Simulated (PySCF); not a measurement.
Isomers of C5H8O2, one GFN2-xTB conformer each. Single-point energies are computed at PBE0/pcSseg-1 (PySCF, gas phase, no added dispersion term), electronic only.

Question: Rank them by PBE0/pcSseg-1 energy, lowest first (kJ/mol).
A. `[O:1]=[C:2]1[CH2:3][CH2:4][O:5][CH2:6][CH2:7]1` with O1–C2–C3–C4 -125°, C2–C3–C4–O5 -56°, C3–C4–O5–C6 61°, C4–O5–C6–C7 -61° (tetrahydropyran-4-one)
B. `[CH2:1]=[CH:2][C@H:3]([CH3:4])[C:5](=[O:6])[OH:7]` with C1–C2–C3–C4 -129°, C2–C3–C5–O6 80°, C3–C5–O7–H 177°
C. `[CH3:1][CH2:2][C@H:3]1[O:4][CH2:5][C:6]1=[O:7]` with C1–C2–C3–O4 -176°
D. `[CH3:1][O:2][C:3](=[O:4])[CH:5]1[CH2:6][CH2:7]1` with C1–O2–C3–O4 0°, O2–C3–C5–C6 -146°
E. `[CH2:1]=[CH:2][O:3][C:4](=[O:5])[CH2:6][CH3:7]` with C1–C2–O3–C4 180°, C2–O3–C4–O5 0°, O3–C4–C6–C7 180° (vinyl propionate)

Answer: B (0.0), E (20.9), A (22.5), D (29.6), C (104.0).

As drawn, the lowest has an O–H bond, a C(=O)–O unit and a C=C bond outside aromatic rings, which the highest lacks; the highest has a four-membered ring, which the lowest lacks. Neighbours about 10 kJ/mol apart or less (C=COC(=O)CC and O=C1CCOCC1; O=C1CCOCC1 and COC(=O)C1CC1) can change places with a better method, another conformer or zero-point energy. GFN2-xTB itself gives, in the same order: 39.5, 36.0, 0.0, 21.8, 84.7. GFN2-xTB puts O=C1CCOCC1 lowest instead; measured from each level's own lowest isomer, the values differ by up to 39.5 kJ/mol (C=C[C@H](C)C(=O)O: 39.5 against 0.0).

Which frontier levels, dipoles and rotational constants go with these structures?

| SMILES | HOMO (eV, PBE0/pcSseg-1) | LUMO (eV) | dipole (D) | A, B, C (MHz) |
| --- | --- | --- | --- | --- |
| C=C[C@H](C)C(=O)O | -7.63 | -0.32 | 1.57 | 3475, 2169, 1661 |
| C=COC(=O)CC | -7.42 | -0.33 | 1.65 | 8899, 1345, 1185 |
| O=C1CCOCC1 | -7.20 | -0.57 | 1.78 | 4562, 2581, 1853 |
| COC(=O)C1CC1 | -8.00 | 0.36 | 1.64 | 7280, 1631, 1500 |
| CC[C@H]1OCC1=O | -7.56 | -1.00 | 0.90 | 4131, 2352, 1625 |

Run times: 5 timed runs behind this (PBE0/pcSseg-1 NMR shielding; inputs of 15 atoms) took 14 to 30 s of wall time each (median 19 s), on one thread (processor not recorded).
